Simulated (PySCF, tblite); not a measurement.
Isomers of C5H9NSSi2, one GFN2-xTB conformer each. Single-point energies are computed at PBE0/pcSseg-1 (PySCF, gas phase, no added dispersion term), electronic only.

**Question.** Rank them by PBE0/pcSseg-1 energy, lowest first (kcal/mol).
A. `[SH:1][SiH2:2][SiH2:3][c:4]1[cH:5][cH:6][cH:7][cH:8][n:9]1` with H–S1–Si2–Si3 -22°, S1–Si2–Si3–C4 42°, Si2–Si3–C4–C5 142°
B. `[SH:1][SiH2:2][SiH2:3][c:4]1[cH:5][cH:6][cH:7][n:8][cH:9]1` with H–S1–Si2–Si3 53°, S1–Si2–Si3–C4 -46°, Si2–Si3–C4–C5 82°
C. `[SH:1][SiH2:2][SiH2:3][c:4]1[cH:5][cH:6][n:7][cH:8][cH:9]1` with H–S1–Si2–Si3 -57°, S1–Si2–Si3–C4 177°, Si2–Si3–C4–C5 -86°

**Answer.** A (0.0), B (0.9), C (2.3).

Neighbours under 2.5 kcal/mol apart (S[SiH2][SiH2]c1ccccn1 and S[SiH2][SiH2]c1cccnc1; S[SiH2][SiH2]c1cccnc1 and S[SiH2][SiH2]c1ccncc1) can change places with a better method, another conformer or zero-point energy. GFN2-xTB itself gives, in the same order: 0.0, 1.7, 2.2. Both levels put the same isomer lowest; measured from each level's own lowest isomer, the values differ by up to 0.8 kcal/mol (S[SiH2][SiH2]c1cccnc1: 1.7 against 0.9).

**Question.** Which frontier levels, dipoles and rotational constants go with these structures?

**Answer.** 
```json
{"SMILES": "S[SiH2][SiH2]c1ccccn1", "HOMO (eV, PBE0/pcSseg-1)": "-6.74", "LUMO (eV)": "-1.43", "dipole (D)": "4.83", "A, B, C (MHz)": "1783, 631.2, 486.1"}
{"SMILES": "S[SiH2][SiH2]c1cccnc1", "HOMO (eV, PBE0/pcSseg-1)": "-7.24", "LUMO (eV)": "-1.29", "dipole (D)": "1.30", "A, B, C (MHz)": "1611, 610.8, 513.6"}
{"SMILES": "S[SiH2][SiH2]c1ccncc1", "HOMO (eV, PBE0/pcSseg-1)": "-7.25", "LUMO (eV)": "-1.40", "dipole (D)": "1.16", "A, B, C (MHz)": "3095, 384.0, 379.3"}
```

**Question.** What happens when harmonic zero-point energies from GFN2-xTB frequencies are added?

**Answer.** 
```csv
SMILES,ZPE (kcal/mol),electronic (kcal/mol),with ZPE (kcal/mol)
S[SiH2][SiH2]c1ccccn1,74.0,0.0,0.0
S[SiH2][SiH2]c1cccnc1,73.8,0.9,0.6
S[SiH2][SiH2]c1ccncc1,73.7,2.3,2.0
```

The zero-point energies span 0.3 kcal/mol. The order is unchanged.

Wall times with 18 atoms in the input: PBE0/pcSseg-1 NMR shielding in PySCF (3 runs), 82 s to 1.7 min each. They ran on one thread of Arm Neoverse N1. The hosts were shared with other jobs.
